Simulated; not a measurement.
The numbers below are computed, except where a source is named.
Br+, 34 electrons, occupied as [Ar] 3d10 4s2 4p3 5s1 (not the ground configuration). Level of theory: Dirac Kohn-Sham, AM05, spin-unpolarised, spherical densities, point nucleus; open shells fill j = l - 1/2 first (a radial shooting solver on a logarithmic mesh with Libxc functionals).

Spin-orbit splittings of the eigenvalues, e(l+1/2) - e(l-1/2), with zeta = 2 splitting/(2l+1) and mean radii in bohr:

shell	occ.	splitting (eV)	zeta (eV)	<r> j=l-1/2	<r> j=l+1/2
2p	6	47.40	31.60	0.1629	0.1668
3p	6	6.840	4.560	0.5573	0.5678
3d	10	1.089	0.4357	0.5868	0.5908
4p	3	0.6384	0.4256	1.857	1.890
4d	0	0.03225	0.01290	3.415	3.433
5p	0	0.07986	0.05324	5.349	5.414

The run behind this took 0.14 s of wall time on one thread (processor not recorded).
